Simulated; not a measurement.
Two members of one family (Series ZnMeX), computed with an electronic-structure code in the gas phase. A negative affinity means that the extra electron isn't bound at that geometry and level; within about 0.2 eV of zero the sign isn't settled. Binding counts from free atoms in the multiplicity of their measured ground term, without zero-point energy. A dash marks a value that wasn't run or was left out as unsound. The structures are stationary points that may keep the symmetry of their start. Remarks come from the PBE and PBE0 runs and from stability tests at other levels; not every state was tested. A HOMO above zero means that the electron is unbound at that level and held by the basis, or that self-interaction error raises the level; the energy of removing that electron tells which. HOMO above LUMO (over both spins in singlets and doublets, within one spin in higher multiplets; at PBE or PBE0), or a gap under 0.15 eV within one spin, warns that the state may not be the lowest or that an electron is smeared out.

First: ZnMe(SMe) (singlet, charge 0, PBE-D4/def2-SVP geometry).

```xyz
10

Zn    0.311    0.138    0.830
C     1.023   -1.439    1.707
H     1.899   -1.841    1.157
H     0.259   -2.240    1.772
H     1.352   -1.195    2.739
S    -0.486    1.945   -0.128
C    -1.001    1.246   -1.756
H    -0.147    0.829   -2.326
H    -1.423    2.085   -2.341
H    -1.788    0.473   -1.654
```

```tsv
level	HOMO (eV)	LUMO (eV)	gap (eV)	vertical IE (eV)	vertical EA (eV)	vertical triplet (eV)	binding per atom (eV)
PBE-D4/def2-TZVP	-5.34	-1.31	4.03	8.58	–	4.24	3.46
r2SCAN-D4/def2-TZVPD	-5.61	-1.08	4.52	–	-0.38	–	3.44
PBE0-D4/def2-TZVP	-6.50	-0.54	5.96	8.62	–	4.39	3.43
PBE0-D4/def2-TZVPD	-6.54	-0.67	5.86	–	-0.39	–	3.43
r2SCAN0-D4/def2-TZVP	-6.66	-0.37	6.30	–	–	–	3.40
```

Metal–donor distances: 1 × C 1.94 Å, 1 × S 2.19 Å. Remarks: gap within one spin near zero at PBE or PBE0 (+1 doublet), HOMO above zero (-1 doublet).

Second: ZnMe(SeMe) (singlet, charge 0, PBE-D4/def2-SVP geometry).

```xyz
10

Zn    0.442    0.091   -0.865
C    -0.846    0.226   -2.315
H    -1.459    1.144   -2.220
H    -1.529   -0.648   -2.324
H    -0.328    0.262   -3.296
Se    1.961   -0.072    0.866
C     0.612   -0.228    2.319
H    -0.030    0.671    2.373
H     1.184   -0.311    3.263
H    -0.009   -1.134    2.200
```

Estimate how these quantities change from the first to the second (second minus first).


| level | Δ HOMO (eV) | Δ LUMO (eV) | Δ gap (eV) | Δ vertical IE (eV) | Δ vertical EA (eV) | Δ vertical triplet (eV) | Δ binding per atom (eV) |
| --- | --- | --- | --- | --- | --- | --- | --- |
| PBE-D4/def2-TZVP | 0.15 | -0.13 | -0.28 | -0.27 | – | -0.34 | -0.06 |
| r2SCAN-D4/def2-TZVPD | 0.16 | -0.15 | -0.30 | – | 0.08 | – | -0.06 |
| PBE0-D4/def2-TZVP | 0.22 | -0.13 | -0.36 | -0.27 | – | -0.37 | -0.06 |
| PBE0-D4/def2-TZVPD | 0.23 | -0.12 | -0.35 | – | 0.07 | – | -0.06 |
| r2SCAN0-D4/def2-TZVP | 0.22 | -0.15 | -0.37 | – | – | – | -0.06 |

Metal–donor distances: 1 × C 1.94 Å, 1 × Se 2.31 Å. Remarks: gap within one spin near zero at PBE or PBE0 (+1 doublet), HOMO above zero (-1 doublet).

Wall-clock times with 10 atoms in the input: PBE-D4/def2-TZVP single point (6 runs), 1.7 to 10 s each; r2SCAN0-D4/def2-TZVP single point (2 runs), 4.1 to 5.5 s each; PBE0-D4/def2-TZVP single point (6 runs), 3.5 to 11 s each; PBE-D4/def2-SVP relaxation (2 runs), 6.5 to 9 s each; PBE0-D4/def2-TZVPD single point (4 runs), 3.4 to 23 s each; r2SCAN-D4/def2-TZVPD single point (4 runs), 5 to 30 s each. They ran on 4 threads of Arm Neoverse V1 or Intel Xeon Platinum 8259CL. Launch command: `dft run in.yaml --threads 4 --pin off --events-out ev --progress --plain --max-ram 3916MiB`. The times give a sense of scale, and aren't a controlled comparison. The hosts were shared, and the program was a development build.
